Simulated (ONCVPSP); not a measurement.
# Mg ONCV: all-electron and pseudo phase curves

* Element: magnesium (Mg)
* Generator: ONCVPSP 4.0.1
* Type: optimised norm-conserving Vanderbilt (ONCV)
* Functional: Wu-Cohen
* Relativity: scalar-relativistic
* Frozen core: [Ne]
* Valence charge: 2
* Reference configuration: 3s2
* Partial waves: 3s: rc 2.50 bohr, ncon 3, nbas 6, qcut 2.4 1/bohr, 1 projector; p scattering state at 0.2 Ha: rc 2.30 bohr, ncon 5, nbas 8, qcut 4 1/bohr, 2 projectors, debl 0.6 Ha; d scattering state at 0.02 Ha: rc 2.05 bohr, ncon 4, nbas 7, qcut 4.8 1/bohr, 1 projector
* Local potential: polynomial inside 1.75 bohr (lpopt 5, dvloc0 0 Ha)
* Core correction: none

The phase is arctan(r·R′/R) of the radial function R(r), unwrapped; energies in Ha, scanned from -2 to 5 Ha. A pole is an energy at which the radial function vanishes at the test radius. The pseudo phase is shifted by a multiple of π to meet the all-electron one at the reference energy, and phase errors are pseudo minus all-electron; the curves can meet again beyond the range given. Levels narrower than the energy grid can be missing from the lists of poles.

Task: For each channel, where are the poles, and over which energies does the pseudopotential scatter like the atom?

Result:

| channel | radius (bohr) | reference energy (Ha) | poles, all-electron | poles, pseudo | unbroken range about the reference energy with phases within 0.05 rad | phase error 1 Ha above the reference energy (rad) |
| --- | --- | --- | --- | --- | --- | --- |
| s | 2.54 | -0.17 | 0.81, 4.67 | 0.37, 1.12, 4.85 | below 0.2 | -3.050 |
| p | 2.34 | 0.20 | -1.70, 1.52 | 1.50, 3.55 | -1.5 to 2.1 | -0.001 |
| d | 2.09 | 0.02 | 2.12 | 2.21 | below 2.8 | +0.008 |

Note: no bound ghost flagged; GHOST(+) flagged for s at 11.9 eV.

Phases in the d channel:

```
E (Ha)  all-electron  pseudo
 -1.98         1.284   1.284
 -1.80         1.269   1.269
 -1.62         1.252   1.252
 -1.44         1.232   1.232
 -1.26         1.208   1.208
 -1.08         1.179   1.180
 -0.90         1.144   1.144
 -0.72         1.099   1.100
 -0.54         1.042   1.042
 -0.36         0.964   0.964
 -0.18         0.855   0.855
  0.00         0.693   0.693
  0.18         0.445   0.445
  0.36         0.081   0.082
  0.54        -0.356  -0.351
  0.72        -0.733  -0.727
  0.90        -0.994  -0.987
  1.08        -1.167  -1.158
  1.26        -1.285  -1.276
  1.44        -1.371  -1.360
  1.62        -1.437  -1.425
  1.80        -1.491  -1.478
  1.98        -1.537  -1.522
  2.16        -1.580  -1.561
  2.34        -1.621  -1.598
  2.52        -1.664  -1.634
  2.70        -1.711  -1.672
  2.88        -1.767  -1.713
  3.06        -1.840  -1.760
  3.24        -1.945  -1.819
  3.42        -2.115  -1.899
  3.60        -2.433  -2.015
  3.78        -3.028  -2.206
  3.96        -3.688  -2.549
  4.14        -4.069  -3.121
  4.32        -4.266  -3.696
  4.50        -4.379  -4.042
  4.68        -4.453  -4.232
  4.86        -4.505  -4.347
```

The ONCVPSP run behind this took 3.1 s of wall time on one thread (processor not recorded).
